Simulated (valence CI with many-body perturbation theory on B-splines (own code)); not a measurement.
## Energy levels of Ra⁵⁺

Method: configuration interaction combined with many-body perturbation theory (CI+MBPT): five valence electrons over a frozen Dirac-Fock core [Xe] 4f14 5d10, radial functions for each j: 11 s, 11 p, 10 d, 8 f, 5 g, 2 h, with the one-electron correlation potential Σ1 (screened to all orders), the two-electron term Σ2, the three-electron term Σ3, Breit, model QED; selected single and double excitations, second order for the rest, scaled by the run's own slope (own B-spline code, finite nucleus).

With an open or low-lying f shell, different configurations can be misplaced against each other by up to about 5,000 cm⁻¹. No measured levels were compared; by estimate levels hold to about 250 cm⁻¹ or 0.2 % of their energy and the worst to 1 %, as in measured heavy ions of charge 2 to 7; those with d or f electrons hold less well. Among the levels kept, up to 2000 cm⁻¹ of a level comes from second order outside the variational space, and about a tenth of that is noise between levels of different J, which matters for small intervals. The list stops below the first excitations out of the core.

Levels 46 to 90 of 142, with energies above the lowest level, (6s^2 6p1/2^2 6p3/2) J=3/2. "Leading %" is the weight of the configuration and term that name the level; weights of strongly mixed levels are sums over their largest components and can fall short. In the jj column 3d3/2^4 stands for four electrons in 3d with j = 3/2. Lifetimes count E1, E2, E3, M1 and M2 decay at the calculated energies, and are blank where another channel may lead or the interval is too uncertain; long ones can be off by a factor of two.

| No. | Configuration | Term | J | E (cm⁻¹) | Leading % | Leading jj | Lifetime |
| --- | --- | --- | --- | --- | --- | --- | --- |
| 46 | 6s²6p²6d | ²D | 3/2 | 242620 | 31 | 6s^2 6p1/2 6p3/2 6d5/2 (57 %) | 70.3 ps |
| 47 | 6s6p⁴ | ²D | 5/2 | 246410 | 35 | 6s^2 6p1/2 6p3/2 6d5/2 (39 %) | 54.0 ps |
| 48 | 6s²6p²7s | ⁴P | 3/2 | 248430 | 81 | 6s^2 6p1/2 6p3/2 7s (89 %) | 124 ps |
| 49 | 6s²6p²7s | ²P | 1/2 | 252450 | 49 | 6s^2 6p1/2 6p3/2 7s (70 %) | 54.7 ps |
| 50 | 6s²6p²7s | ²D | 5/2 | 255200 | 52 | 6s^2 6p1/2 6p3/2 7s (90 %) | 75.0 ps |
| 51 | 6s6p⁴ | ²P | 3/2 | 257120 | 37 | 6s 6p1/2 6p3/2^3 (50 %) | 49.0 ps |
| 52 | 5f6s²6p² | ⁴F° | 9/2 | 257420 | 44 | 5f7/2 6s^2 6p3/2^2 (95 %) | 1.74 μs |
| 53 | 5f6s²6p² | ²F° | 5/2 | 257510 | 39 | 5f5/2 6s^2 6p3/2^2 (96 %) | 382 ns |
| 54 | 5f6s²6p² | ²F° | 7/2 | 257940 | 29 | 5f5/2 6s^2 6p3/2^2 (60 %) | 375 ns |
| 55 | 5f6s²6p² | ²D° | 3/2 | 259340 | 52 | 5f5/2 6s^2 6p3/2^2 (65 %) | 2.05 ns |
| 56 | 6s²6p²7s | ²D | 3/2 | 260220 | 44 | 6s^2 6p1/2 6p3/2 7s (76 %) | 37.9 ps |
| 57 | 5f6s²6p² | ²H° | 11/2 | 260250 | 49 | 5f7/2 6s^2 6p3/2^2 (93 %) | 5.07 μs |
| 58 | 6s²6p²7p | ⁴D° | 3/2 | 260590 | 21 | 6s^2 6p1/2^2 7p3/2 (81 %) | 327 ps |
| 59 | 6s²6p²6d | ²P | 1/2 | 261750 | 36 | 6s^2 6p1/2 6p3/2 6d5/2 (31 %) | 32.2 ps |
| 60 | 5f6s²6p² | ²G° | 9/2 | 264530 | 47 | 5f5/2 6s^2 6p3/2^2 (92 %) | 873 ns |
| 61 | 5f6s²6p² | ²P° | 1/2 | 266140 | 56 | 5f5/2 6s^2 6p3/2^2 (89 %) | 166 ns |
| 62 | 5f6s²6p² | ²P° | 3/2 | 268930 | 53 | 5f7/2 6s^2 6p3/2^2 (72 %) | 117 ns |
| 63 | 5f6s²6p² | ²D° | 5/2 | 270340 | 55 | 5f7/2 6s^2 6p3/2^2 (78 %) | 133 ns |
| 64 | 5f6s²6p² | ²F° | 7/2 | 273410 | 56 | 5f7/2 6s^2 6p3/2^2 (62 %) | 233 ns |
| 65 | 6s²6p²6d | ²F | 7/2 | 276270 | 45 | 6s^2 6p3/2^2 6d5/2 (93 %) | 977 ps |
| 66 | 6s²6p²6d | ²P | 1/2 | 278090 | 51 | 6s^2 6p3/2^2 6d5/2 (74 %) | 436 ps |
| 67 | 6s²6p²6d | ⁴F | 9/2 | 278280 | 50 | 6s^2 6p3/2^2 6d5/2 (93 %) | 71.9 ns |
| 68 | 5f6s²6p² | ²F° | 7/2 | 280470 | 73 | 5f7/2 6s^2 6p3/2^2 (90 %) | 233 ns |
| 69 | 6s²6p²6d | ²D | 5/2 | 282650 | 34 | 6s^2 6p3/2^2 6d3/2 (74 %) | 29.4 ps |
| 70 | 5f6s²6p² | ²F° | 5/2 | 282850 | 83 | 5f5/2 6s^2 6p3/2^2 (79 %) | 423 ns |
| 71 | 6s²6p²6d | ²D | 3/2 | 283590 | 27 | 6s^2 6p3/2^2 6d3/2 (77 %) | 26.5 ps |
| 72 | 6s²6p²6d | ⁴P | 1/2 | 283880 | 36 | 6s^2 6p3/2^2 6d3/2 (74 %) | 27.2 ps |
| 73 | 6s²6p²6d | ²F | 7/2 | 284960 | 58 | 6s^2 6p3/2^2 6d3/2 (86 %) | 33.8 ps |
| 74 | 6s²6p²7p | ⁴P° | 1/2 | 291010 | 35 | 6s^2 6p1/2 6p3/2 7p1/2 (94 %) | 415 ps |
| 75 | 6s²6p²7p | ⁴D° | 3/2 | 293120 | 54 | 6s^2 6p1/2 6p3/2 7p1/2 (95 %) | 429 ps |
| 76 | 6s²6p²6d | ²P | 3/2 | 295220 | 36 | 6s^2 6p3/2^2 6d5/2 (39 %) | 42.2 ps |
| 77 | 6s²6p²6d | ²D | 5/2 | 296660 | 72 | 6s^2 6p3/2^2 6d5/2 (86 %) | 627 ps |
| 78 | 6s²6p²7p | ²F° | 5/2 | 297690 | 39 | 6s^2 6p1/2 6p3/2 7p1/2 (92 %) | 419 ps |
| 79 | 6s²6p²7p | ²P° | 3/2 | 302570 | 32 | 6s^2 6p1/2 6p3/2 7p1/2 (89 %) | 423 ps |
| 80 | 6s²6p²6d | ²D | 3/2 | 303800 | 68 | 6s^2 6p3/2^2 6d3/2 (51 %) | 48.5 ps |
| 81 | 6s²6p²6d | ²D | 5/2 | 307550 | 43 | 6s^2 6p3/2^2 6d5/2 (73 %) | 38.4 ps |
| 82 | 6s²6p²7p | ⁴D° | 5/2 | 309650 | 53 | 6s^2 6p1/2 6p3/2 7p3/2 (96 %) | 263 ps |
| 83 | 5f6s6p³ | ⁶F | 7/2 | 311260 | 44 | 5f5/2 6s 6p1/2^2 6p3/2 (72 %) | 2.02 ns |
| 84 | 6s²6p²7p | ⁴P° | 1/2 | 311420 | 44 | 6s^2 6p1/2 6p3/2 7p3/2 (93 %) | 274 ps |
| 85 | 6s²6p²7s | ⁴P | 5/2 | 311990 | 40 | 6s^2 6p3/2^2 7s (70 %) | 73.8 ps |
| 86 | 5f6s6p³ | ⁶F | 9/2 | 312220 | 48 | 5f7/2 6s 6p1/2^2 6p3/2 (44 %) | 2.95 ns |
| 87 | 6s²6p²7p | ²D° | 3/2 | 312430 | 43 | 6s^2 6p1/2 6p3/2 7p3/2 (90 %) | 295 ps |
| 88 | 5f6s6p³ | ⁶F | 5/2 | 312520 | 41 | 5f5/2 6s 6p1/2^2 6p3/2 (65 %) | 250 ps |
| 89 | 5f6s6p³ | ⁶F | 3/2 | 313850 | 56 | 5f5/2 6s 6p1/2^2 6p3/2 (76 %) | 1.50 ns |
| 90 | 5f6s6p³ | ⁶F | 1/2 | 314630 | 60 | 5f5/2 6s 6p1/2^2 6p3/2 (78 %) | 2.51 ns |

Where two levels of one J and parity lie close, their mixing, g and order are uncertain.

Time and hardware: the calculation behind this took 15 min on one thread of Intel Xeon at 2.3 GHz. The host was shared with other jobs, which can slow a run.
